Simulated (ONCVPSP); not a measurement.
**Pu (Z = 94) ONCV: all-electron and pseudo phase curves**

plutonium, optimised norm-conserving Vanderbilt (ONCV), made with ONCVPSP 4.0.1 (PBE, scalar-relativistic). Core [Xe] 4f14 5d10, reference 5f6 6s2 6p6 6d1 7s1. Waves: 6s+7s: rc 2.65 bohr, ncon 3, nbas 6, qcut 4.7 1/bohr, 2 projectors; 6p: rc 2.35 bohr, ncon 4, nbas 8, qcut 5.7 1/bohr, 2 projectors, debl 1.9 Ha; 6d: rc 4.00 bohr, ncon 3, nbas 7, qcut 3.3 1/bohr, 2 projectors, debl 2.4 Ha; 5f: rc 1.15 bohr, ncon 4, nbas 9, qcut 11.2 1/bohr, local. Local part: the f channel. Core correction: Teter function, fcfact 4, rcfact 1.65.

The phase is arctan(r·R′/R) of the radial function R(r), unwrapped; energies in Ha, scanned from -3 to 5 Ha. A pole is an energy at which the radial function vanishes at the test radius. The pseudo phase is shifted by a multiple of π to meet the all-electron one at the reference energy, and phase errors are pseudo minus all-electron; the curves can meet again beyond the range given. Levels narrower than the energy grid can be missing from the lists of poles. n/a: not evaluated, since a narrow level or a reset projector energy made the automatic matching unsafe.

```tsv
channel	radius (bohr)	reference energy (Ha)	poles, all-electron	poles, pseudo	unbroken range about the reference energy with phases within 0.05 rad	phase error 1 Ha above the reference energy (rad)
s	2.70	-0.14	-1.72, 1.96	-1.72, 1.82, 3.77	below 2.3	-0.004
p	2.38	-0.81	-0.32, 4.73	-0.32, 4.64	n/a	n/a
d	4.05	-0.04	0.13, 1.51, 3.78	0.13, 1.56, 3.92	n/a	n/a
f	1.17	-0.06	3.64	3.77	the whole range	+0.001
```

Note: ghosts flagged at negative energy: s at -251.9 eV, p at -68.9 eV, d at -58.4 eV; no localised positive-energy state flagged. A true bound ghost makes a file unfit for plane-wave use.

Phases in the s channel:

```json
{"E (Ha)": "-2.98", "all-electron": "1.355", "pseudo": "1.355"}
{"E (Ha)": "-2.76", "all-electron": "1.338", "pseudo": "1.338"}
{"E (Ha)": "-2.54", "all-electron": "1.313", "pseudo": "1.313"}
{"E (Ha)": "-2.32", "all-electron": "1.273", "pseudo": "1.273"}
{"E (Ha)": "-2.10", "all-electron": "1.179", "pseudo": "1.179"}
{"E (Ha)": "-1.88", "all-electron": "0.088", "pseudo": "0.087"}
{"E (Ha)": "-1.66", "all-electron": "-1.649", "pseudo": "-1.649"}
{"E (Ha)": "-1.44", "all-electron": "-1.772", "pseudo": "-1.773"}
{"E (Ha)": "-1.22", "all-electron": "-1.840", "pseudo": "-1.840"}
{"E (Ha)": "-1.00", "all-electron": "-1.907", "pseudo": "-1.907"}
{"E (Ha)": "-0.78", "all-electron": "-1.992", "pseudo": "-1.992"}
{"E (Ha)": "-0.56", "all-electron": "-2.122", "pseudo": "-2.122"}
{"E (Ha)": "-0.34", "all-electron": "-2.356", "pseudo": "-2.356"}
{"E (Ha)": "-0.12", "all-electron": "-2.830", "pseudo": "-2.830"}
{"E (Ha)": "0.10", "all-electron": "-3.556", "pseudo": "-3.556"}
{"E (Ha)": "0.32", "all-electron": "-4.066", "pseudo": "-4.068"}
{"E (Ha)": "0.54", "all-electron": "-4.317", "pseudo": "-4.320"}
{"E (Ha)": "0.76", "all-electron": "-4.452", "pseudo": "-4.456"}
{"E (Ha)": "0.98", "all-electron": "-4.536", "pseudo": "-4.541"}
{"E (Ha)": "1.20", "all-electron": "-4.593", "pseudo": "-4.600"}
{"E (Ha)": "1.42", "all-electron": "-4.636", "pseudo": "-4.645"}
{"E (Ha)": "1.64", "all-electron": "-4.671", "pseudo": "-4.683"}
{"E (Ha)": "1.86", "all-electron": "-4.700", "pseudo": "-4.719"}
{"E (Ha)": "2.08", "all-electron": "-4.727", "pseudo": "-4.757"}
{"E (Ha)": "2.30", "all-electron": "-4.753", "pseudo": "-4.804"}
{"E (Ha)": "2.52", "all-electron": "-4.780", "pseudo": "-4.883"}
{"E (Ha)": "2.74", "all-electron": "-4.809", "pseudo": "-5.112"}
{"E (Ha)": "2.96", "all-electron": "-4.843", "pseudo": "-6.972"}
{"E (Ha)": "3.18", "all-electron": "-4.887", "pseudo": "-7.647"}
{"E (Ha)": "3.40", "all-electron": "-4.950", "pseudo": "-7.769"}
{"E (Ha)": "3.62", "all-electron": "-5.053", "pseudo": "-7.826"}
{"E (Ha)": "3.84", "all-electron": "-5.256", "pseudo": "-7.865"}
{"E (Ha)": "4.06", "all-electron": "-5.785", "pseudo": "-7.899"}
{"E (Ha)": "4.28", "all-electron": "-6.783", "pseudo": "-7.932"}
{"E (Ha)": "4.50", "all-electron": "-7.311", "pseudo": "-7.970"}
{"E (Ha)": "4.72", "all-electron": "-7.513", "pseudo": "-8.018"}
{"E (Ha)": "4.94", "all-electron": "-7.614", "pseudo": "-8.090"}
```

The phases are scanned on a grid, which can step over a narrow ghost, so a range of agreement may be shorter than given.

Time and hardware: the ONCVPSP run behind this took 4.5 s of wall time on one thread (processor not recorded).
